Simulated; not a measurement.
Isomers of C₂H₆F₂Ge, relaxed with PBE0-D4/def2-TZVP; electronic energies, one conformer each and not always the lowest. Functionals use def2-TZVPP; CBS adds triple-zeta CCSD(T) − MP2 to the MP2 limit of def2-TZVPP and def2-QZVPP.

Outer-core shells of Ge are correlated without core-valence functions. Scalar relativity is left out up to krypton. Spin–orbit coupling is left out.

Order them by energy at frozen-core CCSD(T)/CBS, lowest first. (An estimate is asked.)
A. `C[C](F)(F)[GeH3]`
B. `[CH3][Ge]([CH3])([F])[F]`
C. `FC[CH](F)[GeH3]`
D. `[CH3][GeH]([F])[CH2]F`

B (0.0 kJ/mol), D (207.2 kJ/mol), A (338.9 kJ/mol), C (380.3 kJ/mol).

How do HF/CBS(def2), B3LYP, PBE-D4, ωB97M-V place them (kJ/mol, against `[CH3][Ge]([CH3])([F])[F]`)? (Estimate.)

The calculation gave: 
```tsv
isomer	HF/CBS(def2)	B3LYP	PBE-D4	ωB97M-V
`[CH3][GeH]([F])[CH2]F`	207.4	196.3	191.9	201.0
`C[C](F)(F)[GeH3]`	344.1	325.3	310.2	325.5
`FC[CH](F)[GeH3]`	381.7	365.6	354.0	369.9
```

B3LYP here is the variant with VWN-RPA as its local correlation; programs differ in this.

Wall-clock times of runs on species here (11 atoms): PBE-D4/def2-TZVPP single point (4 runs), 1.8 to 3.2 s each; CCSD(T)/def2-TZVPP single point (4 runs), 2.7 to 6.8 min each. They ran on 4 threads of various Arm Neoverse and Intel Xeon processors. The hosts were shared, and the program was a development build.
